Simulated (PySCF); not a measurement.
A side-by-side comparison of computed properties.

First species: C₉H₉N.
SMILES with atom numbers: `[H]/[N:9]=[CH:8]\[C:7]1=[CH:10][C:2](=[CH2:1])[CH:3]=[CH:4][CH:5]=[CH:6]1` (hydrogens: H11, H12 on C1; H13 on C3; H14 on C4; H15 on C5; H16 on C6; H17 on C8; H18 on N9; H19 on C10)

Second species: C₇H₇F₃N₂.
InChI=1S/C7H7F3N2/c1-3-6(4-2)12-11-5-7(8,9)10/h3-5H,1-2H2/b11-5+

Levels: PBE0/pcSseg-1 for dipole moment, HOMO energy, LUMO energy and HOMO–LUMO gap; GFN2-xTB for rotational constant A and rotational constant C. Geometries: GFN2-xTB. Each species is one conformer at its optimised geometry, gas phase, non-relativistic unless stated; the electronic structure was computed with PySCF and density fitting.

The conformers computed, where there is a choice (atom-mapped SMILES and torsion angles):
- `[H]/[N:9]=[CH:8]\[C:7]1=[CH:10][C:2](=[CH2:1])[CH:3]=[CH:4][CH:5]=[CH:6]1`: C6–C7–C8–N9 -159°
- `[CH2:1]=[CH:2][C:3]([CH:4]=[CH2:5])=[N:6]/[N:7]=[CH:8]/[C:9]([F:10])([F:11])[F:12]`: C1–C2–C3–C4 15°, C2–C3–C4–C5 -178°, C3–N6–N7–C8 107°, N7–C8–C9–F10 -17°

| property | column X | column Y |
| --- | --- | --- |
| dipole moment | 2.72 D | 3.99 D |
| HOMO energy | -5.88 eV | -6.81 eV |
| LUMO energy | -2.37 eV | -2.04 eV |
| HOMO–LUMO gap | 3.51 eV | 4.77 eV |
| rotational constant A | 2.013 GHz | 1.817 GHz |
| rotational constant C | 0.741 GHz | 0.351 GHz |

Which column belongs to which species?

Column X is the first species and column Y the second. The first has 19 atoms and 70 electrons, the second 19 and 90.

How does each property change from the first species to the second?

dipole moment +1.27 D; HOMO energy -0.93 eV; LUMO energy +0.33 eV; HOMO–LUMO gap +1.26 eV; rotational constant A -0.196 GHz; rotational constant C -0.390 GHz.

On the first: In atomic units the dipole is 1.07 e·bohr (1 au = 2.5417 D). A dipole of 2.72 D is allowed in C1, and pure rotational transitions are dipole-allowed.

On the second: The dipole matches unit charges of opposite sign 0.83 Å apart (1 e·Å = 4.8032 D).

Run times: of two timed runs behind this (PBE0/pcSseg-1 NMR shielding; inputs of 19 atoms), the shorter took 46 s of wall time and the longer 2.7 min, on one thread (processor not recorded).
